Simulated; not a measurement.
The numbers below are computed, except where a source is named.
Pa23+, 68 electrons, occupied as [Xe] 4f14. Level of theory: non-relativistic Kohn-Sham, PBE, spin-polarised, spherical densities, point nucleus; relativity is left out, which matters for an element this heavy (a radial shooting solver on a logarithmic mesh with Libxc functionals).

Radial electron density D(r) = 4 pi r^2 rho(r):

r (bohr),D(r) (e/bohr)
0.001395,10.31
0.001585,12.87
0.001816,16.20
0.002064,20.00
0.002365,24.85
0.002688,30.28
0.003079,37.01
0.0035,44.31
0.004009,53.03
0.004557,62.05
0.005221,72.27
0.005934,82.15
0.006798,92.42
0.007726,101.3
0.008852,109.2
0.01014,114.9
0.01153,117.7
0.01321,117.9
0.01501,116.0
0.0172,112.7
0.01954,110.1
0.02239,109.8
0.02545,113.5
0.02916,122.6
0.03314,135.1
0.03796,150.1
0.04315,162.0
0.04943,168.2
0.05618,166.2
0.06437,157.3
0.07316,147.4
0.08382,142.0
0.09526,145.3
0.1091,155.3
0.124,162.9
0.1421,159.9
0.1628,142.9
0.1851,121.5
0.212,105.9
0.241,105.0
0.2761,113.6
0.3138,117.9
0.3595,107.8
0.4086,85.47
0.4681,58.58
0.532,39.65
0.6095,28.69
0.6927,23.04
0.7936,17.24
0.902,11.03
1.033,5.329
1.175,2.049
1.346,0.5383
1.529,0.1088
1.752,0.01324
1.991,0.001190

D(r) has 4 maxima, at r = 0.0125, 0.0510, 0.129, 0.309 bohr, and minima at 0.0212, 0.0852, 0.228 bohr, inside which lie 1.91, 11.40, 31.01 electrons.

The calculation behind this took 0.21 s (wall time) on one thread (processor not recorded).
